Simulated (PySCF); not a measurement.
CH3BSi (charge 0, multiplicity 1)

The numbers are results of PySCF with PBE0-D3(BJ)/def2-TZVP, not measurements. In this run the bonds changed from the drawn structure B1=[SiH]C1.

```
Item                                    Value
-------------  ------------------------------
HOMO                                 -7.05 eV
dipole moment                          0.16 D
LUMO                                 -3.29 eV
HOMO–LUMO gap                         3.75 eV
total energy                     -353.9543 Ha
cost           around 11 core-seconds (rough)
```

Bond lengths (Å): B1–Si2 1.851, B1–C3 1.423, Si2–H4 1.652, C3–H5 1.086, C3–H6 1.086. Bond angles (°): Si2–B1–C3 176.7, B1–Si2–H4 48.6, B1–C3–H5 123.7, B1–C3–H6 121.8, H5–C3–H6 114.5.
Charge 0, spin multiplicity 1.
